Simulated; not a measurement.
Results of a calculation; reference values are marked as such.
Neutral mercury, 80 electrons, occupied as [Hg].

Level of theory: scalar-relativistic Kohn-Sham, PBE, spin-unpolarised, spherical densities, finite nucleus; Fermi nuclear charge, rms radius 5.4648 fm (a radial shooting solver on a logarithmic mesh with Libxc functionals).

Energy parts (eV):
total: -533832.28
kinetic: 598887.91
electron-nucleus: -1329590.79
Hartree: 206945.65
exchange-correlation: -10075.05

Orbitals (lengths in bohr, moments of r in powers of bohr; <r^-3> diverges for s and p1/2; r(max) is where P^2 peaks; r(90%) holds 90 % of the orbital's charge):
orbital,occ.,eigenvalue (eV),<1/r>,<r^-3>,r(90%),r(max)
1s,2,-83135.72,97.53,-,0.0304,0.01023
2s,2,-14735.49,22.88,-,0.109,0.05915
2p,6,-12711.32,20.28,26780,0.103,0.04906
3s,2,-3496.846,8.484,-,0.265,0.1668
3p,6,-2911.676,7.721,6155,0.272,0.1664
3d,10,-2294.788,7.260,759.0,0.256,0.1355
4s,2,-768.8049,3.642,-,0.572,0.3757
4p,6,-576.8670,3.284,1492,0.617,0.3958
4d,10,-348.7648,2.947,161.5,0.669,0.4028
4f,14,-95.9019,2.534,31.72,0.772,0.3665
5s,2,-118.0942,1.505,-,1.29,0.8276
5p,6,-66.5241,1.279,259.4,1.51,0.9281
5d,10,-9.8658,0.8856,15.39,2.35,1.163
6s,2,-6.8111,0.4727,-,4.06,2.205

The highest occupied level is 6s at -6.811 eV. The electron density at the nucleus is 2.5e+06 e/bohr^3 (large components only). The density falls to 0.001 e/bohr^3 at r = 4.31 bohr.

The run behind this needed 6.5 s of wall time on one thread (processor not recorded).
